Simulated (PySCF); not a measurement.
**`C1=CC(O)=CC=CC1=O`, C7H6O2**

Molfile (atoms numbered from 1):
```
C7H6O2
     RDKit          3D

 15 15  0  0  0  0  0  0  0  0999 V2000
   -2.9495    0.8140    0.5316 O   0  0  0  0  0  0  0  0  0  0  0  0
   -1.8089    0.4272    0.2982 C   0  0  0  0  0  0  0  0  0  0  0  0
   -1.5871   -0.9094   -0.2268 C   0  0  0  0  0  0  0  0  0  0  0  0
   -0.4442   -1.5559   -0.5602 C   0  0  0  0  0  0  0  0  0  0  0  0
    0.8985   -1.1281   -0.4997 C   0  0  0  0  0  0  0  0  0  0  0  0
    1.3919    0.0758   -0.0788 C   0  0  0  0  0  0  0  0  0  0  0  0
    2.7417    0.2031   -0.1320 O   0  0  0  0  0  0  0  0  0  0  0  0
    0.6412    1.1910    0.4022 C   0  0  0  0  0  0  0  0  0  0  0  0
   -0.6899    1.3346    0.5578 C   0  0  0  0  0  0  0  0  0  0  0  0
   -2.5184   -1.4474   -0.3599 H   0  0  0  0  0  0  0  0  0  0  0  0
   -0.5629   -2.5657   -0.9354 H   0  0  0  0  0  0  0  0  0  0  0  0
    1.6481   -1.8365   -0.8262 H   0  0  0  0  0  0  0  0  0  0  0  0
    3.0213    1.0731    0.1805 H   0  0  0  0  0  0  0  0  0  0  0  0
    1.2521    2.0471    0.6810 H   0  0  0  0  0  0  0  0  0  0  0  0
   -1.0384    2.2852    0.9458 H   0  0  0  0  0  0  0  0  0  0  0  0
  1  2  2  0
  2  3  1  0
  3  4  2  0
  4  5  1  0
  5  6  2  0
  6  7  1  0
  6  8  1  0
  8  9  2  0
  9  2  1  0
  3 10  1  0
  4 11  1  0
  5 12  1  0
  7 13  1  0
  8 14  1  0
  9 15  1  0
M  END
```

Level of theory: PySCF, quadratic response B3LYP/def2-SVPD first hyperpolarisability, Taylor convention, gas phase. Geometry: GFN2-xTB.

Problem. Give the tensor of the second harmonic β(−2ω;ω,ω) at 1064 nm in the axes of these coordinates.

Solution. In au, Taylor convention; rows are the first index (the induced dipole):
|  | xx | yy | zz | xy | xz | yz |
| --- | --- | --- | --- | --- | --- | --- |
| x | +346.9 | +51.3 | -1.9 | +53.2 | -7.8 | +20.7 |
| y | +53.7 | -130.3 | -7.5 | +24.4 | +11.0 | -64.5 |
| z | -7.6 | -64.3 | +9.9 | +10.6 | -5.9 | -14.2 |

Norm of βᵢ = ⅓ Σⱼ (βᵢⱼⱼ + βⱼᵢⱼ + βⱼⱼᵢ): 391.1 au, hyper-Rayleigh value 166.7 au.

Cost: the PySCF run behind this (15 atoms in its input) took 38 s on one thread of Arm Neoverse V2, with a peak memory of 0.9 GiB. The host was shared, so the time is rough.
